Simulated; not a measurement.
Reactions of CH₂AlClFN (`N=[C](Cl)[AlH][F]`).

Isolated molecules relaxed with PBE0-D4/def2-TZVP; ΔE leaves out vibrations. CCSD(T)/CBS is the MP2 limit (def2-TZVPP, def2-QZVPP) plus CCSD(T) − MP2 in def2-TZVPP, frozen cores. This one scheme is used for every species. Functionals use def2-TZVPP. For Se outer-core shells are correlated without core-valence functions, which leaves a few kJ/mol of doubt a bond. Scalar relativity is left out up to krypton. Each species was taken in one conformer, which may not be the lowest. Close contacts that the SMILES don't draw, and that count in the energies: Al···F 1.96 Å in `[F][AlH][SiH2][SiH2][AlH2]`; Al···F 1.96 Å in `FC[S][AlH][F]`.

| reaction | B2PLYP (eV) |
| --- | --- |
| `N=[C](Cl)[AlH][F]` + `N=C=O` → `O=C=[N][AlH][F]` + `N=CCl` | -1.37 |
| `N=[C](Cl)[AlH][F]` + `FC[SiH3]` → `[F][AlH][CH](F)[SiH3]` + `N=CCl` | 0.30 |
| `N=[C](Cl)[AlH][F]` + NH₃ → `N=C(N)Cl` + `[F][AlH2]` | 0.15 |
| `N=[C](Cl)[AlH][F]` + `C[SeH]` → `C[Se][AlH][F]` + `N=CCl` | -1.01 |
| `N=[C](Cl)[AlH][F]` + `C=C(O)[SiH3]` → `C=C([SiH3])[O][AlH][F]` + `N=CCl` | -1.26 |
| `N=[C](Cl)[AlH][F]` + `C[SiH2][SiH2][AlH2]` → `[F][AlH][SiH2][SiH2][AlH2]` + `CC(=N)Cl` | -0.43 |
| `N=[C](Cl)[AlH][F]` + `COC=O` → `O=[CH][AlH][F]` + `COC(=N)Cl` | 1.17 |
| `N=[C](Cl)[AlH][F]` + CH₃NH₂ → `C[NH][AlH][F]` + `N=CCl` | -0.83 |
| `N=[C](Cl)[AlH][F]` + `CF` → `[F][AlH][F]` + `CC(=N)Cl` | -2.70 |
| `N=[C](Cl)[AlH][F]` + `CSCF` → `FC[S][AlH][F]` + `CC(=N)Cl` | -1.50 |

Problem. Give the CCSD(T)/CBS values in the same order. (An estimate is asked.)

Solution. Computed: -1.35, 0.28, 0.23, -1.05, -1.24, -0.53, 1.15, -0.81, -2.74, -1.56 eV.

Largest T1 diagnostic: 0.018, for `N=C=O`.

Wall-clock times of runs on species here (4 to 13 atoms): PBE0-D4/def2-TZVPP single point (25 runs), 0.3 to 6.5 s each; MP2/def2-QZVPP single point (18 runs), 4.9 to 46 s each; PBE0-D4/def2-TZVP relaxation (25 runs), 1.4 to 59 s each; PBE0-D4/def2-TZVP vibrational analysis (22 runs), 3 s to 3.9 min each. They ran on 2 to 4 threads of various AMD EPYC, Arm Neoverse and Intel Xeon processors (where recorded). Some hosts were shared, and the program was a development build.
